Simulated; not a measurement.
The plutonium ion Pu66+, [Ar] 3d10. All-electron calculation, non-relativistic Kohn-Sham, LDA (Slater exchange, Perdew-Wang correlation), spin-polarised, spherical densities, point nucleus. Program: a radial shooting solver on a logarithmic mesh with Libxc functionals. Every spin shell is full or empty, so the densities are truly spherical. Functionals are evaluated on that one density, not self-consistently. Rank these orbital-free kinetic functionals by their error against the exact value of the orbitals, and give that value: Thomas-Fermi, von Weizsacker, TF + vW/5, LC94, revAPBEK, Perdew 92, Pearson, LKT, PG1, DePristo-Kress, Ernzerhof.

Answer. Exact: 23131.2 hartree. From best to worst, with 100 (|E| - |E exact|)/|E exact| (equal figures are ties): Ernzerhof +0.05, DePristo-Kress +0.22, Perdew 92 -0.29, LC94 +0.39, revAPBEK +0.59, Pearson -0.63, TF + vW/5 +3.23, Thomas-Fermi -4.72, PG1 +14.96, LKT +18.82, von Weizsacker -60.24.

Run time: the calculation behind this took 0.12 s on one thread (processor not recorded).
